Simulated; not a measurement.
One change: `C=C(C)CO` becomes `C=C(C)S[SiH3]`.

PBE0-D4/def2-TZVP geometries, multiplicity 1. Each molecule was computed in one conformer, which needn't be the lowest.

| property | `C=C(C)CO` |
| --- | --- |
| HOMO energy (B3LYP/def2-TZVPP) / eV | -7.21 |
| size of the dipole moment (PBE/def2-TZVPP) / D | 1.10 |
| size of the dipole moment (B3LYP/def2-TZVPP) / D | 1.21 |
| HOMO–LUMO gap (B3LYP/def2-TZVPP) / eV | 7.10 |
| size of the dipole moment (ωB97M-V/def2-TZVPP) / D | 1.23 |
| LUMO energy (PBE0/def2-TZVPP) / eV | 0.15 |

(1) Give the same properties after the change, and the shifts. (An estimate is asked.)

Results:

(1) The calculation gave: 
| property | `C=C(C)S[SiH3]` | shift |
| --- | --- | --- |
| HOMO energy (B3LYP/def2-TZVPP) / eV | -6.81 | 0.40 |
| size of the dipole moment (PBE/def2-TZVPP) / D | 1.36 | 0.26 |
| size of the dipole moment (B3LYP/def2-TZVPP) / D | 1.36 | 0.15 |
| HOMO–LUMO gap (B3LYP/def2-TZVPP) / eV | 6.20 | -0.90 |
| size of the dipole moment (ωB97M-V/def2-TZVPP) / D | 1.35 | 0.12 |
| LUMO energy (PBE0/def2-TZVPP) / eV | -0.40 | -0.55 |

With PBE0 the HOMO rises by 0.38 eV and the LUMO falls by 0.55 eV, so the gap narrows by about 0.93 eV. PBE moves the HOMO by 0.36 eV and ωB97M-V by 0.44 eV. Dipoles are sizes alone; their direction can turn.

B3LYP here is the variant with VWN-RPA as its local correlation; programs differ in this.

Positive LUMOs are unbound, so they and the gaps depend on the basis.

Wall times of runs on species here (13 atoms): PBE0-D4/def2-TZVPP single point (2 runs), 2.7 to 4.5 s each; wB97M-V/def2-TZVPP single point (2 runs), 11 to 17 s each; PBE0-D4/def2-TZVP relaxation (2 runs), 31 s to 1.7 min each. They ran on 4 threads of Arm Neoverse V1. The hosts were shared, so the times are rough. The program was a development build.
